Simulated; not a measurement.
Consider the formal exchange of groups at a Zn–C bond: `B[CH](Cl)[Zn][F]` + `CC` → `C[CH2][Zn][F]` + `BCCl`.

Program: an electronic-structure code. Geometries: PBE0-D4/def2-TZVP. ΔE: electronic, gas phase. CBS: MP2 limit from def2 TZ/QZ plus the TZ coupled-cluster correction, frozen cores. This one scheme is used for every species. Functionals use def2-TZVPP. B3LYP here is the variant with VWN-RPA as its local correlation; programs differ in this. Scalar relativity is left out up to krypton. Each species was taken in one conformer, which may not be the lowest.

| level | ΔE (kcal/mol) | difference from CCSD(T)/CBS |
| --- | --- | --- |
| PBE-D4 | 12.8 | 1.2 |
| r2SCAN-D4 | 12.7 | 1.1 |
| PBE0-D4 | 12.1 | 0.5 |
| B3LYP-D4 | 10.5 | -1.1 |
| ωB97X-V | 9.8 | -1.8 |
| ωB97M-V | 10.9 | -0.7 |
| B2PLYP | 10.6 | -1.0 |
| PBE | 12.3 | 0.7 |
| r2SCAN | 12.6 | 1.0 |
| PBE0 | 11.7 | 0.1 |
| B3LYP | 9.7 | -1.9 |
| HF/def2-TZVPP | 7.2 | -4.4 |
| MP2/def2-TZVPP | 11.9 | 0.3 |
| SCS-MP2/def2-TZVPP | 10.8 | -0.8 |
| CCSD/def2-TZVPP | 10.6 | -1.0 |
| CCSD(T)/def2-TZVPP | 11.9 | 0.3 |
| HF/def2-QZVPP | 7.5 | -4.1 |
| MP2/def2-QZVPP | 11.8 | 0.2 |
| SCS-MP2/def2-QZVPP | 10.7 | -0.9 |
| HF/CBS(def2) | 7.5 | -4.1 |
| MP2/CBS(def2) | 11.6 | 0.0 |
| CCSD/CBS(def2) | 10.4 | -1.2 |
| CCSD(T)/CBS | 11.6 | 0 |

Largest T1 diagnostic among the species: 0.015.

In def2-TZVPP, CCSD(T) changes the Hartree–Fock value by +4.7 kcal/mol (the triples alone add +1.2 kcal/mol) and MP2 by +4.7 kcal/mol. The D4 term adds +0.8 kcal/mol with B3LYP and +0.4 kcal/mol with PBE0; it sums over pairs of atoms, weighted by their polarisabilities, and B3LYP, whose exchange is more repulsive, gets the larger term.

Wall times of runs on species here (7 to 9 atoms): PBE-D4/def2-TZVPP single point (4 runs), 0.75 to 2.3 s each on 2 to 4 threads; wB97X-V/def2-TZVPP single point (4 runs), 2.4 to 8 s each on 2 to 4 threads; MP2/def2-QZVPP single point, 8.5 s on 2 threads; CCSD(T)/def2-QZVPP single point, 4.8 min on 2 threads. They ran on Arm Neoverse V1 or Arm Neoverse V2 (where recorded). Some hosts were shared, and the program was a development build.
